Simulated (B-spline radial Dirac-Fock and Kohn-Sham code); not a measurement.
Magnetic form factor of the 5f shell of Md³⁺

System: Md³⁺ in the configuration 1s2 2s2 2p6 3s2 3p6 3d10 4s2 4p6 4d10 4f14 5s2 5p6 5d10 5f11 6s2 6p6 7s1 (not the ground configuration).

Model: relativistic Hartree-Fock (Dirac-Fock) wave functions, averaged over the configuration. Program: a radial finite-basis atomic code. ⟨j_K⟩ is the integral of the 5f radial density with the spherical Bessel function j_K(4πsr), s = sin θ/λ.

| s (Å⁻¹) | ⟨j0⟩ | ⟨j2⟩ | ⟨j4⟩ | ⟨j6⟩ |
| --- | --- | --- | --- | --- |
| 0 | 1.0000 | 0.0000 | 0.0000 | 0.0000 |
| 0.1 | 0.9176 | 0.0323 | 0.0005 | 0.0000 |
| 0.12 | 0.8838 | 0.0451 | 0.0010 | 0.0000 |
| 0.15 | 0.8250 | 0.0668 | 0.0023 | 0.0001 |
| 0.18 | 0.7589 | 0.0902 | 0.0044 | 0.0002 |
| 0.22 | 0.6638 | 0.1218 | 0.0088 | 0.0005 |
| 0.27 | 0.5415 | 0.1582 | 0.0169 | 0.0013 |
| 0.32 | 0.4241 | 0.1874 | 0.0278 | 0.0030 |
| 0.4 | 0.2611 | 0.2147 | 0.0489 | 0.0077 |
| 0.48 | 0.1384 | 0.2181 | 0.0707 | 0.0151 |
| 0.59 | 0.0341 | 0.1934 | 0.0954 | 0.0285 |
| 0.72 | -0.0166 | 0.1426 | 0.1103 | 0.0453 |
| 0.88 | -0.0198 | 0.0790 | 0.1074 | 0.0615 |
| 1.08 | 0.0042 | 0.0244 | 0.0833 | 0.0696 |
| 1.32 | 0.0255 | -0.0022 | 0.0473 | 0.0632 |

Radial moments of the shell: ⟨r²⟩ = 1.173, ⟨r⁴⟩ = 2.579, ⟨r⁶⟩ = 10.01 in powers of bohr.

Values without a named source are computed, but for edge energies of neutral atoms, which are taken from tables.
